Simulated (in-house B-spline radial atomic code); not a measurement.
Ionisation energies along the 99-electron series, configuration 1s2 2s2 2p6 3s2 3p6 3d10 4s2 4p6 4d10 4f14 5s2 5p6 5d10 5f5/2(6) 5f7/2(7) 6s2 6p6, as differences of self-consistent energies. Dirac energy differences include first-order Breit, QED and recoil terms. NIST's values go from ground level to ground level; the uncertainty of those that are theory runs from under 0.1 % in few-electron ions to several per cent in heavy many-electron ones. Computed with a B-spline radial code for spherical atoms: Dirac-Hartree-Fock, jj configuration that fills j = l - 1/2 first, finite nuclei.

For ions that NIST doesn't list, the configuration is carried over from the isoelectronic series.

A number in brackets counts the electrons of a j subshell.

```csv
ion,configuration after,ionisation energy (eV),IE/(q+1)² (eV),Breit and QED recoil part (eV),tabulated value (eV),tabulated kind,computed minus tabulated (eV)
Bh8+,[Rn] 5f5/2(6) 5f7/2(6),153.0,1.8886,0.26891,148,tabulated theory,5.0
Hs9+,[Rn] 5f5/2(6) 5f7/2(6),?,?,?,?,tabulated theory,?
Mt10+,[Rn] 5f5/2(6) 5f7/2(6),208.0,1.7191,0.29024,202,tabulated theory,6.0
Ds11+,[Rn] 5f5/2(6) 5f7/2(6),237.5,1.6493,0.29906,231,tabulated theory,6.5
Rg12+,[Rn] 5f5/2(6) 5f7/2(6),?,?,?,-,-,-
Cn13+,[Rn] 5f5/2(6) 5f7/2(6),300.3,1.532,0.31324,-,-,-
Fl15+,[Rn] 5f5/2(6) 5f7/2(6),368.0,1.4373,0.3228,-,-,-
Mc16+,[Rn] 5f5/2(6) 5f7/2(6),403.6,1.3966,0.3258,-,-,-
Lv17+,[Rn] 5f5/2(6) 5f7/2(6),?,?,?,-,-,-
Ts18+,[Rn] 5f5/2(6) 5f7/2(6),478.4,1.3253,0.32812,-,-,-
Og19+,[Rn] 5f5/2(6) 5f7/2(6),517.6,1.294,0.32737,-,-,-
```

Fill in the row of Hs9+.

ionisation energy (eV): 179.8; IE/(q+1)² (eV): 1.7983; Breit and QED recoil part (eV): 0.28022; tabulated value (eV): 173.9; computed minus tabulated (eV): 5.9.

Fill in the row of Rg12+.

ionisation energy (eV): 268.3; IE/(q+1)² (eV): 1.5873; Breit and QED recoil part (eV): 0.30674.

Fill in the row of Lv17+.

ionisation energy (eV): 440.4; IE/(q+1)² (eV): 1.3594; Breit and QED recoil part (eV): 0.32758.

Timing: 22 timed runs behind this took 1 to 1.8 s of wall time each (median 1.5 s), on one thread (processor not recorded).
